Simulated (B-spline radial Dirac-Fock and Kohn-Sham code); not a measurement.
Atomic californium: differential elastic cross section for electrons at 59.3 keV

Method: relativistic (Dirac) partial waves in the static field of the Dirac-Fock atom with Furness-McCarthy exchange, without polarisation or absorption potentials. Computed with a radial atomic solver.

| θ (°) | dσ/dΩ (Å²/sr) | Sherman function |
| --- | --- | --- |
| 5 | 1.62 | 0.000 |
| 10 | 0.188 | 0.000 |
| 15 | 0.0521 | -0.003 |
| 20 | 0.0209 | -0.005 |
| 25 | 0.00985 | -0.002 |
| 30 | 0.00523 | 0.010 |
| 35 | 0.00305 | 0.032 |
| 40 | 0.00192 | 0.061 |
| 45 | 0.00129 | 0.092 |
| 50 | 0.000910 | 0.116 |
| 55 | 0.000676 | 0.128 |
| 60 | 0.000524 | 0.120 |
| 65 | 0.000422 | 0.089 |
| 70 | 0.000351 | 0.039 |
| 75 | 0.000300 | -0.028 |
| 80 | 0.000262 | -0.107 |
| 85 | 0.000234 | -0.190 |
| 90 | 0.000213 | -0.272 |
| 95 | 0.000197 | -0.347 |
| 100 | 0.000185 | -0.413 |
| 105 | 0.000175 | -0.464 |
| 110 | 0.000168 | -0.502 |
| 115 | 0.000162 | -0.524 |
| 120 | 0.000158 | -0.531 |
| 125 | 0.000155 | -0.525 |
| 130 | 0.000153 | -0.508 |
| 135 | 0.000151 | -0.480 |
| 140 | 0.000150 | -0.443 |
| 145 | 0.000150 | -0.400 |
| 150 | 0.000149 | -0.351 |
| 155 | 0.000149 | -0.298 |
| 160 | 0.000149 | -0.242 |
| 165 | 0.000149 | -0.183 |
| 170 | 0.000149 | -0.123 |
| 175 | 0.000149 | -0.062 |

The total elastic cross section is 0.408 Å², the first transport cross section 0.00457 Å² and the second, weighted with (3/2) sin²θ, 0.00894 Å². The mean deflection is ⟨1 − cos θ⟩ = 0.0112, and 0.26 % of the collisions scatter beyond 90°.

On this grid of angles the cross section has a minimum near 165°.
